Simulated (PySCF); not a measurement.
From one molecule to another.

First species: C7H13PSi.
InChI=1S/C7H13PSi/c1-2-4-8-5-3-7(9)6-8/h3,5-6H,2,4H2,1,9H3

Second species: C₇H₁₃PSi.
SMILES: `C1(=C(C=C)P(C)CC1)[SiH3]`

Levels: PBE0/pcSseg-1 for HOMO energy, LUMO energy and HOMO–LUMO gap. Geometries: GFN2-xTB. All species are isolated and taken at one optimised geometry, non-relativistic unless stated; the electronic structure was computed with PySCF and density fitting.

Dipoles, sizes and rotational constants follow the conformer. The torsions of the flexible species, by atom-mapped SMILES:
- `[CH3:1][CH2:2][CH2:3][p:4]1[cH:5][cH:6][c:7]([SiH3:8])[cH:9]1`: C1–C2–C3–P4 174°, C2–C3–P4–C5 168°

The conformers of `C=CC1=C([SiH3])CCP1C` aren't listed.

Values for the first species:

```
HOMO energy   : -6.78 eV
LUMO energy   : -1.37 eV
HOMO–LUMO gap : 5.41 eV
```

Task: Estimate the same properties for the second species, and the change in each.

Result: 
```
     property     first    second  second less first
  HOMO energy  -6.78 eV  -6.39 eV           +0.39 eV
  LUMO energy  -1.37 eV  -1.20 eV           +0.17 eV
HOMO–LUMO gap   5.41 eV   5.19 eV           -0.22 eV
```

Cost: of two timed runs behind this (PBE0/pcSseg-1 NMR shielding; inputs of 22 atoms), the shorter took 40 s of wall time and the longer 84 s, on one thread of Arm Neoverse N1 or Arm Neoverse V2. The hosts were shared with other jobs.
